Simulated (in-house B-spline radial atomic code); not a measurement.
## Binding energies in Mt XXXII (Mt31+)

NIST's tabulated ground configuration is [Xe] 4f14 5d10; each binding energy is the energy of the ion with one electron taken from that subshell, relaxed, less that of the parent. Level of theory: Dirac-Hartree-Fock, average of configuration, Fermi nucleus of rms radius 6.01962 fm; calculated with a B-spline radial code for spherical atoms. Energies include first-order Breit, QED and recoil terms.

```csv
subshell,X-ray name,binding energy (eV),-ε (eV),relaxation (eV)
1s,K,178230,179705.9,110.5
2s,L1,36699.9,36971.2,59.3
2p1/2,L2,35632.7,35920.8,67.1
2p3/2,L3,26459.3,26619.5,55.9
3s,M1,10513.6,10589.4,28.9
3p1/2,M2,10015.7,10095.1,31.1
3d3/2,M4,7038.5,7084.9,29.6
3d5/2,M5,6649.2,6688.9,27.9
4s,N1,3629.1,3651.7,9.6
4p1/2,N2,3391.2,3414.0,10.1
4p3/2,N3,2753.7,2766.6,7.5
4d3/2,N4,2387,2398.6,8.1
4d5/2,N5,2280.2,2289.8,7.5
4f5/2,N6,1797.8,1807.2,8.9
4f7/2,N7,1767.3,1775.8,8.5
5s,O1,1538.6,1544.3,1.8
5p1/2,O2,1429.5,1435.0,1.8
5p3/2,O3,1234.5,1237.3,1.2
5d3/2,O4,1065.8,1067.9,1.2
5d5/2,O5,1034.6,1036.2,1.0
```

Relaxation = -ε minus the binding energy without Breit, QED and recoil terms.

Emission lines follow as differences of binding energies, with λ = 12398.42 eV·Å / E:

```tsv
line	holes	energy (eV)	wavelength (Å)
K-L3	1s → 2p3/2	151770.4	0.081692
K-L2	1s → 2p1/2	142597.0	0.086947
L3-M5	2p3/2 → 3d5/2	19810.1	0.62586
L2-M4	2p1/2 → 3d3/2	28594.2	0.4336
L3-M1	2p3/2 → 3s	15945.7	0.77754
L2-N4	2p1/2 → 4d3/2	33245.7	0.37293
M5-N7	3d5/2 → 4f7/2	4881.9	2.5397
M4-N6	3d3/2 → 4f5/2	5240.7	2.3658
```

Question: What screening constant σ does Moseley's law, E = (3/4)·13.6057 eV·(Z - σ)², need for K-L3?

Answer: σ = -12.96.

Moseley's non-relativistic formula needs a falling, then negative, screening constant for heavy elements, because relativity binds the 1s electron more strongly than the formula allows.

Question: What does it cost to remove both a 4p1/2 and a 5d3/2 electron?

Answer: 4505.4 eV, which is 48.4 eV more than the two single binding energies together.

Question: What does it cost to remove both a 3d5/2 and a 4p1/2 electron?

Answer: 10137 eV, which is 96.29 eV more than the two single binding energies together.

Question: What does it cost to remove both a 3s and a 4d3/2 electron?

Answer: 12989 eV, which is 88.49 eV more than the two single binding energies together.

Timing: 27 timed runs behind this needed 0.73 to 1.2 s of wall time each (median 0.78 s), on one thread (processor not recorded).
